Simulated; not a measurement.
# Counterpoise correction, worked out

The pair of C3H9N (SMILES CN(C)C, atoms 1–13) and CS2 (SMILES S=C=S, atoms 14–16), both closed shells, in one local arrangement (a lower one may exist), relaxed at PBE0-D4/def2-TZVP:

```
16
angstrom
C -0.9917 -0.9660 -0.9713
N -0.0744 0.0385 -0.4910
C -0.5959 1.3702 -0.6793
C 1.2341 -0.1093 -1.0800
H -0.5969 -1.9622 -0.7587
H -1.9529 -0.8657 -0.4620
H -1.1725 -0.8950 -2.0596
H -1.5577 1.4684 -0.1706
H -0.7452 1.6246 -1.7448
H 0.0915 2.1029 -0.2503
H 1.6269 -1.1064 -0.8682
H 1.9203 0.6243 -0.6505
H 1.2279 0.0298 -2.1768
S 0.7442 -0.5933 5.6504
C 0.5287 -0.4516 4.1205
S 0.3138 -0.3094 2.5921
```

Basis: def2-TZVPPD; cores frozen in the correlated methods.

CCSD(T) total energies in eV:

| system | geometry | basis functions | energy |
| --- | --- | --- | --- |
| pair | pair | all | -27420.29693 |
| C3H9N | as in the pair | all (partner as ghosts) | -4739.38981 |
| CS2 | as in the pair | all (partner as ghosts) | -22680.80166 |
| C3H9N | as in the pair | its own | -4739.37848 |
| CS2 | as in the pair | its own | -22680.77940 |
| C3H9N | free (PBE0-D4 minimum) | its own | -4739.37953 |
| CS2 | free (PBE0-D4 minimum) | its own | -22680.77650 |

Q: Work out the interaction energy with and without the counterpoise correction, the superposition error, and the binding energy from the relaxed fragments.

A: Without correction: -27420.29693 − (-4739.37848) − (-22680.77940) = -0.13905 eV.
With correction (each fragment in the whole basis): -27420.29693 − (-4739.38981) − (-22680.80166) = -0.10546 eV = -2.43 kcal/mol.
The superposition error is the difference, 0.03359 eV, 24 % of the uncorrected value: each fragment borrows its partner's functions.
Deformation from the free shapes: 0.00105 eV for C3H9N and -0.00290 eV for CS2 (a small negative value is possible, since the free shapes are minima of another method).
Binding energy from relaxed fragments: -0.10546 + 0.00105 + (-0.00290) = -0.10731 eV = -2.47 kcal/mol (electronic, without zero-point energy; negative means bound). For comparison, the corrected interaction energy by CCSD(T) at an estimated basis limit (MP2 extrapolated from triple and quadruple zeta, plus CCSD(T) − MP2 in triple zeta) is -0.119 eV; triple zeta with the correction binds less.

T1 diagnostic: at most 0.021.

For scale, one of the runs: CCSD(T)/def2-TZVPPD, 440 basis functions, launched by `dft run in.yaml --threads 2 --pin off --events-out ev --progress --plain --max-ram 22528MiB --backend cuda --devices 0, --max-vram 18GiB`. The run took 39 s on 2 CPU threads of an AMD EPYC 7R13 and a share of one NVIDIA H100 (shared host), with 2.2 GiB of host memory at its peak.
